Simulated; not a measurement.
Reactions of `C#CC#[C][AlH2]`.

Gas-phase electronic energies from the program, PBE0-D4/def2-TZVP geometries. CCSD(T)/CBS is the MP2 limit (def2-TZVPP, def2-QZVPP) plus CCSD(T) − MP2 in def2-TZVPP, frozen cores. This one scheme is used for every species. Double bonds are as drawn, so ΔE can hold a change between cis and trans. DFT in def2-TZVPP. One conformer a species, not always the lowest.

| reaction | MP2/CBS(def2) (kJ/mol) | PBE-D4 (kJ/mol) | HF/CBS(def2) (kJ/mol) | CCSD(T)/CBS(def2) (kJ/mol) |
| --- | --- | --- | --- | --- |
| `C#CC#[C][AlH2]` + `N=C[SiH3]` → `[AlH2]/[N]=C\[SiH3]` + `C#CC#C` | -12 | -18 | -8 | -12 |
| `C#CC#[C][AlH2]` + `O=CN[SiH3]` → `O=C[N]([AlH2])[SiH3]` + `C#CC#C` | -24 | -17 | -13 | -24 |
| `C#CC#[C][AlH2]` + `CO[SiH2]S` → `[AlH2][O][SiH2]S` + `C#CC#CC` | -189 | -176 | -184 | -182 |
| `C#CC#[C][AlH2]` + `CNCN` → `NC[NH][AlH2]` + `C#CC#CC` | -88 | -88 | -81 | -83 |
| `C#CC#[C][AlH2]` + `F/C=C\S` → `F/C=C/[S][AlH2]` + `C#CC#C` | -40 | -39 | -15 | -36 |
| `C#CC#[C][AlH2]` + `BBC` → `C#CBBC` + `C#[C][AlH2]` | -41 | -29 | -55 | -49 |
| `C#CC#[C][AlH2]` + `CC(N)=S` → `CC(=S)[NH][AlH2]` + `C#CC#C` | -22 | -17 | -14 | -24 |
| `C#CC#[C][AlH2]` + `C=C=C=N` → `C=C=C=[N][AlH2]` + `C#CC#C` | -51 | -45 | -50 | -44 |
| `C#CC#[C][AlH2]` + `C1[SiH2][SiH2]1` → `[AlH2][SiH]1C[SiH2]1` + `C#CC#C` | 23 | -4 | 65 | 17 |

Largest T1 diagnostic: 0.017, for `CC(=S)[NH][AlH2]`.

Wall times of runs on species here (6 to 12 atoms): PBE-D4/def2-TZVPP single point (22 runs), 0.8 to 8 s each on 2 to 4 threads; PBE0-D4/def2-TZVP vibrational analysis (19 runs), 24 s to 7.4 min each on 2 to 4 threads, plus one NVIDIA H100 GPU for one of the runs. They ran on various AMD EPYC, Arm Neoverse and Intel Xeon processors (where recorded). Some hosts and some GPUs were shared with other jobs. The program was a development build.
